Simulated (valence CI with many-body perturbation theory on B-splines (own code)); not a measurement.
# Rg97+: calculated level list

Computed by relativistic CI+MBPT: four valence electrons over a frozen Dirac-Fock core [Ne], radial functions for each j: 11 s, 11 p, 10 d, 8 f, 5 g, 2 h, with the one-electron correlation potential Σ1 (screened to all orders), the two-electron term Σ2, the three-electron term Σ3, Breit, model QED; selected single and double excitations, second order for the rest, scaled by the run's own slope (own B-spline code, finite nucleus).

No measured spectrum was set against this ion. As an estimate, large intervals hold to a few tenths of a per cent, small ones and those within an open d or f shell to about a per cent. Among the levels kept, up to 900 cm⁻¹ of a level comes from second order outside the variational space, and about a tenth of that is noise between levels of different J, which matters for small intervals. The start configuration was taken from a lighter ion of the sequence.

Levels 91 to 135 of 182, with energies above the lowest level, (3s^2 3p1/2^2) J=0. "Leading %" is the weight of the configuration and term that name the level; weights of strongly mixed levels are sums over their largest components and can fall short. In the jj column 3d3/2^4 stands for four electrons in 3d with j = 3/2. Lifetimes count E1, E2, E3, M1 and M2 decay at the calculated energies, and are blank where another channel may lead or the interval is too uncertain; long ones can be off by a factor of two.

| No. | Configuration | Term | J | E (eV) | Leading % | Lifetime | g | Leading jj |
| --- | --- | --- | --- | --- | --- | --- | --- | --- |
| 91 | 3s 3p 3d2 | 3D° | 1 | 7326.7 | 45 | 160 fs | 0.986 | 3s 3p1/2 3d3/2 3d5/2 (94 %) |
| 92 | 3p3 3d | 3P° | 1 | 7330.4 | 19 | 59.4 fs | 1.125 | 3p1/2^2 3p3/2 3d5/2 (65 %) |
| 93 | 3s 3p 3d2 | 3P° | 0 | 7332.6 | 49 | 167 fs |  | 3s 3p1/2 3d3/2 3d5/2 (99 %) |
| 94 | 3s 3p 3d2 | 3P° | 2 | 7354.4 | 23 | 7.04 fs | 1.301 | 3s 3p1/2 3d3/2 3d5/2 (100 %) |
| 95 | 3s 3p 3d2 | 5D° | 3 | 7354.4 | 12 | 5.95 fs | 1.169 | 3s 3p1/2 3d3/2 3d5/2 (82 %) |
| 96 | 3s 3p 3d2 | 3F° | 4 | 7366.0 | 32 | 4.44 fs | 1.193 | 3s 3p1/2 3d3/2 3d5/2 (83 %) |
| 97 | 3s 3p 3d2 | 3F° | 2 | 7386.1 | 12 | 4.19 fs | 1.155 | 3s 3p1/2 3d3/2 3d5/2 (84 %) |
| 98 | 3s 3p 3d2 | 3G° | 3 | 7386.6 | 21 | 4.62 fs | 1.037 | 3s 3p1/2 3d3/2 3d5/2 (82 %) |
| 99 | 3s 3p 3d2 | 1P° | 1 | 7407.6 | 13 | 3.77 fs | 1.100 | 3s 3p1/2 3d3/2 3d5/2 (72 %) |
| 100 | 3s2 3d2 | 3F | 4 | 7530.1 | 77 | 161 fs | 1.164 | 3s^2 3d5/2^2 (99 %) |
| 101 | 3s2 3d2 | 1D | 2 | 7548.2 | 47 | 148 fs | 1.174 | 3s^2 3d5/2^2 (99 %) |
| 102 | 3s2 3d2 | 1S | 0 | 7592.6 | 62 | 132 fs |  | 3s^2 3d5/2^2 (99 %) |
| 103 | 3p2 3d2 | 3F | 3 | 7657.0 | 34 | 313 fs | 1.051 | 3p1/2^2 3d3/2 3d5/2 (99 %) |
| 104 | 3p2 3d2 | 3P | 2 | 7675.6 | 23 | 299 fs | 1.139 | 3p1/2^2 3d3/2 3d5/2 (99 %) |
| 105 | 3p2 3d2 | 1G | 4 | 7680.2 | 27 | 299 fs | 1.023 | 3p1/2^2 3d3/2 3d5/2 (99 %) |
| 106 | 3p2 3d2 | 3P | 1 | 7687.0 | 38 | 285 fs | 1.475 | 3p1/2^2 3d3/2 3d5/2 (99 %) |
| 107 | 3s 3p 3d2 | 5D° | 4 | 7809.3 | 36 | 155 fs | 1.287 | 3s 3p1/2 3d5/2^2 (100 %) |
| 108 | 3s 3p 3d2 | 3D° | 2 | 7835.6 | 25 | 150 fs | 1.339 | 3s 3p1/2 3d5/2^2 (100 %) |
| 109 | 3s 3p 3d2 | 3G° | 5 | 7838.2 | 42 | 183 fs | 1.187 | 3s 3p1/2 3d5/2^2 (100 %) |
| 110 | 3s 3p 3d2 | 3D° | 3 | 7862.8 | 31 | 158 fs | 1.202 | 3s 3p1/2 3d5/2^2 (100 %) |
| 111 | 3s 3p 3d2 | 3G° | 4 | 7868.0 | 29 | 156 fs | 1.045 | 3s 3p1/2 3d5/2^2 (100 %) |
| 112 | 3s 3p 3d2 | 3D° | 3 | 7870.5 | 37 | 111 fs | 1.137 | 3s 3p1/2 3d5/2^2 (99 %) |
| 113 | 3s 3p 3d2 | 3F° | 2 | 7879.4 | 27 | 123 fs | 1.027 | 3s 3p1/2 3d5/2^2 (99 %) |
| 114 | 3s 3p 3d2 | 3D° | 1 | 7881.0 | 30 | 120 fs | 1.140 | 3s 3p1/2 3d5/2^2 (99 %) |
| 115 | 3s 3p 3d2 | 3P° | 0 | 7884.4 | 75 | 135 fs |  | 3s 3p1/2 3d5/2^2 (100 %) |
| 116 | 3s 3p 3d2 | 3P° | 1 | 7914.5 | 47 | 117 fs | 1.271 | 3s 3p1/2 3d5/2^2 (99 %) |
| 117 | 3p2 3d2 | 3F | 4 | 8213.9 | 35 | 175 fs | 1.165 | 3p1/2^2 3d5/2^2 (99 %) |
| 118 | 3p2 3d2 | 3P | 2 | 8232.3 | 23 | 157 fs | 1.174 | 3p1/2^2 3d5/2^2 (99 %) |
| 119 | 3p2 3d2 | 3P | 0 | 8276.1 | 62 | 131 fs |  | 3p1/2^2 3d5/2^2 (99 %) |
| 120 | 3s2 3p 4s | 3P° | 0 | 8725.5 | 100 | 2.19 fs |  | 3s^2 3p1/2 4s (100 %) |
| 121 | 3s2 3p 4s | 3P° | 1 | 8729.0 | 67 | 1.91 fs | 1.296 | 3s^2 3p1/2 4s (100 %) |
| 122 | 3s2 3p 4p | 3D | 1 | 8861.5 | 74 | 5.83 fs | 0.628 | 3s^2 3p1/2 4p1/2 (100 %) |
| 123 | 3s 3p3 | 3P° | 2 | 8883.5 | 50 | 7.68 fs | 1.454 | 3s 3p3/2^3 (100 %) |
| 124 | 3s2 3p 4p | 3P | 0 | 8897.9 | 67 | 5.90 fs |  | 3s^2 3p1/2 4p1/2 (100 %) |
| 125 | 3s 3p3 | 1P° | 1 | 8943.8 | 34 | 3.23 fs | 1.146 | 3s 3p3/2^3 (99 %) |
| 126 | 3s 3p2 4s | 5P | 1 | 9054.1 | 38 | 2.21 fs | 1.976 | 3s 3p1/2^2 4s (100 %) |
| 127 | 3s 3p2 4s | 3P | 0 | 9083.6 | 67 | 2.24 fs |  | 3s 3p1/2^2 4s (100 %) |
| 128 | 3s 3p2 4p | 3P° | 0 | 9194.3 | 54 | 5.76 fs |  | 3s 3p1/2^2 4p1/2 (100 %) |
| 129 | 3s 3p2 4p | 3P° | 1 | 9194.5 | 33 | 1.91 fs | 1.309 | 3s 3p1/2^2 4p1/2 (100 %) |
| 130 | 3p4 | 1D | 2 | 9214.4 | 21 | 7.55 fs | 1.280 | 3s 3p3/2^2 3d3/2 (69 %) |
| 131 | 3s 3p2 3d | 5P | 1 | 9228.9 | 32 | 7.57 fs | 1.771 | 3s 3p3/2^2 3d3/2 (69 %) |
| 132 | 3s 3p2 3d | 3F | 3 | 9243.5 | 25 | 6.95 fs | 1.240 | 3s 3p3/2^2 3d3/2 (99 %) |
| 133 | 3p4 | 3P | 1 | 9249.6 | 47 | 3.23 fs | 1.393 | 3s 3p3/2^2 3d3/2 (53 %) |
| 134 | 3s 3p2 3d | 3F | 4 | 9250.9 | 43 | 7.05 fs | 1.183 | 3s 3p3/2^2 3d3/2 (100 %) |
| 135 | 3p4 | 1D | 2 | 9257.3 | 25 | 4.40 fs | 1.156 | 3s 3p3/2^2 3d3/2 (61 %) |

The run behind this took 2.9 min on one thread of Intel Xeon Platinum 8259CL (Skylake/Cascade Lake). The host was shared, so the time is rough.
